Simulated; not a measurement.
C6H14BO2, charge +1, singlet, at a GFN2-xTB geometry (a state made from the parent by changing its charge); CCSD(T)/STO-3G run with an electronic-structure code.

The program was given this input:
Input:
```yaml
crystal:
  periodic: [false, false, false]
  atoms:
    - {symbol: C, position_ang: [2.96317956, 1.18476801, 0.62094433]}
    - {symbol: C, position_ang: [2.58051972, 0.14879604, -0.42069068]}
    - {symbol: C, position_ang: [3.12348349, -1.23577095, -0.11563124]}
    - {symbol: O, position_ang: [1.13701180, 0.07292265, -0.49535854]}
    - {symbol: B, position_ang: [-0.00067885, -0.11858499, -0.06626367]}
    - {symbol: O, position_ang: [-1.13873377, -0.37372545, 0.32727405]}
    - {symbol: C, position_ang: [-2.58114361, -0.25777885, 0.35979258]}
    - {symbol: C, position_ang: [-2.94966756, 1.17557007, 0.69798031]}
    - {symbol: C, position_ang: [-3.13467295, -0.71885513, -0.97658708]}
    - {symbol: H, position_ang: [4.04299618, 1.30141968, 0.62563662]}
    - {symbol: H, position_ang: [2.64416335, 0.87004232, 1.61190495]}
    - {symbol: H, position_ang: [2.51665836, 2.14926755, 0.39275740]}
    - {symbol: H, position_ang: [2.88638168, 0.47338748, -1.42173933]}
    - {symbol: H, position_ang: [2.78595596, -1.95695273, -0.85557903]}
    - {symbol: H, position_ang: [4.20888899, -1.20479628, -0.13904308]}
    - {symbol: H, position_ang: [2.80656929, -1.56437349, 0.87144688]}
    - {symbol: H, position_ang: [-2.88903868, -0.93752440, 1.16238597]}
    - {symbol: H, position_ang: [-4.02838961, 1.25012099, 0.80012942]}
    - {symbol: H, position_ang: [-2.62858199, 1.85177994, -0.09098790]}
    - {symbol: H, position_ang: [-2.49586615, 1.48280959, 1.63679764]}
    - {symbol: H, position_ang: [-2.81582930, -0.05320582, -1.77532808]}
    - {symbol: H, position_ang: [-2.80706180, -1.72991203, -1.20459058]}
    - {symbol: H, position_ang: [-4.21986813, -0.71309059, -0.93264588]}
basis:
  gaussian:
    orbitals: STO-3G
total_charge: 1
magnetization: {spin_polarized: false}
correlation: {method: ccsd_t, electrons: outside_noble_gas}
accuracy: high
```

The log (banner, timings and long lists left out):

```
Functional definition: HF
1360 factors; integrals over basis functions are off by at most 2.4e-8 eV
mean field evaluation 1: about -11006.9218 eV, gradient 2.9e1 eV
mean field evaluation 2: about -11007.4350 eV, gradient 2.9e1 eV
mean field evaluation 4: about -11010.2777 eV, gradient 2.1e0 eV
mean field evaluation 8: about -11010.2951 eV, gradient 4.4e-5 eV
mean field evaluation 16: about -11009.7817 eV, gradient 2.1e0 eV
mean field -11010.29514048 eV, -404.6208833666 hartree, gradient 1.4e-8 eV, S^2 0.000000; 0 other end points of the search recorded, 0 dependent functions left out
9 core orbitals not correlated
reference -11010.29514048 eV, -404.6208833666 hartree; 26, 26 occupied and 24, 24 virtual orbitals, 1360 factors
second order -12.12631181 eV of doubles, -0.00000000 eV of singles
cycle   1  -13.79164710 eV  change    -1.7e0 eV  update   1.5e-1
cycle   2  -14.72015974 eV  change   -9.3e-1 eV  update   4.4e-2
cycle   3  -15.00234082 eV  change   -2.8e-1 eV  update   2.1e-2
cycle   4  -15.02025963 eV  change   -1.8e-2 eV  update   3.4e-3
cycle   5  -15.02105400 eV  change   -7.9e-4 eV  update   9.6e-4
cycle   6  -15.02061879 eV  change    4.4e-4 eV  update   3.0e-4
cycle   7  -15.02062989 eV  change   -1.1e-5 eV  update   1.1e-4
cycle   8  -15.02066418 eV  change   -3.4e-5 eV  update   4.5e-5
cycle   9  -15.02065728 eV  change    6.9e-6 eV  update   1.0e-5
cycle  10  -15.02065165 eV  change    5.6e-6 eV  update   4.0e-6
cycle  11  -15.02064770 eV  change    4.0e-6 eV  update   1.5e-6
cycle  12  -15.02064729 eV  change    4.1e-7 eV  update   4.8e-7
cycle  13  -15.02064815 eV  change   -8.6e-7 eV  update   2.1e-7
cycle  14  -15.02064858 eV  change   -4.3e-7 eV  update   8.9e-8
cycle  15  -15.02064866 eV  change   -7.7e-8 eV  update   4.5e-8
cycle  16  -15.02064806 eV  change    6.0e-7 eV  update   1.4e-7
cycle  17  -15.02064787 eV  change    1.8e-7 eV  update   3.4e-8
cycle  18  -15.02064785 eV  change    2.0e-8 eV  update   1.1e-8
cycle  19  -15.02064784 eV  change    1.2e-8 eV  update   3.6e-9
cycle  20  -15.02064784 eV  change    4.4e-9 eV  update   1.2e-9
perturbative correction -0.41993205 eV, -0.0154322180 hartree
Total energy: -11025.73572037 eV, -405.1883142114 hartree
```
